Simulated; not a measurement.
All-electron atom: Fr XX in [Xe] 4f14.

Method: Dirac Kohn-Sham, PBE, spin-unpolarised, spherical densities, finite nucleus; Fermi nuclear charge, rms radius 5.6951 fm; computed with a radial shooting solver on a logarithmic mesh with Libxc functionals.

Energy parts (hartree):
part                       energy
total                 -24193.6297
kinetic                28825.5639
electron-nucleus      -60709.8113
Hartree                 8107.7992
exchange-correlation    -417.1815

Orbitals (lengths in bohr, moments of r in powers of bohr; r(90%) holds 90 % of the orbital's charge):
| orbital | occ. | eigenvalue (hartree) | r(90%) |
|---|---|---|---|
| 1s1/2 | 2 | -3730.882 | 0.0273 |
| 2s1/2 | 2 | -694.5238 | 0.0969 |
| 2p1/2 | 2 | -669.5084 | 0.0843 |
| 2p3/2 | 4 | -562.5934 | 0.0969 |
| 3s1/2 | 2 | -182.6280 | 0.236 |
| 3p1/2 | 2 | -171.1884 | 0.227 |
| 3p3/2 | 4 | -146.8956 | 0.251 |
| 3d3/2 | 4 | -128.2714 | 0.226 |
| 3d5/2 | 6 | -123.2022 | 0.232 |
| 4s1/2 | 2 | -55.33749 | 0.500 |
| 4p1/2 | 2 | -50.24833 | 0.505 |
| 4p3/2 | 4 | -44.05519 | 0.553 |
| 4d3/2 | 4 | -35.79840 | 0.566 |
| 4d5/2 | 6 | -34.63725 | 0.581 |
| 4f5/2 | 6 | -23.82791 | 0.601 |
| 4f7/2 | 8 | -23.53748 | 0.609 |
| 5s1/2 | 2 | -21.94432 | 0.999 |
| 5p1/2 | 2 | -19.94820 | 1.04 |
| 5p3/2 | 4 | -18.34553 | 1.12 |

The highest occupied level is 5p3/2 at -499.21 eV. Summed over all electrons, <r^2> = 11.15 bohr^2, which gives a Langevin (diamagnetic) susceptibility term of -8.83 x 10^-6 cm^3/mol. The electron density at the nucleus is 4.087e+06 e/bohr^3. For comparison, the ionisation energy in NIST's Atomic Spectra Database is 530 eV (theoretical). In exact Kohn-Sham theory the highest level is minus the ionisation energy, but local and semilocal functionals leave it too shallow, through self-interaction and a potential that decays too fast; potentials with the right tail come closer. The density falls to 0.001 e/bohr^3 at r = 1.75 bohr.

The run behind this took 0.15 s of wall time on one thread (processor not recorded).
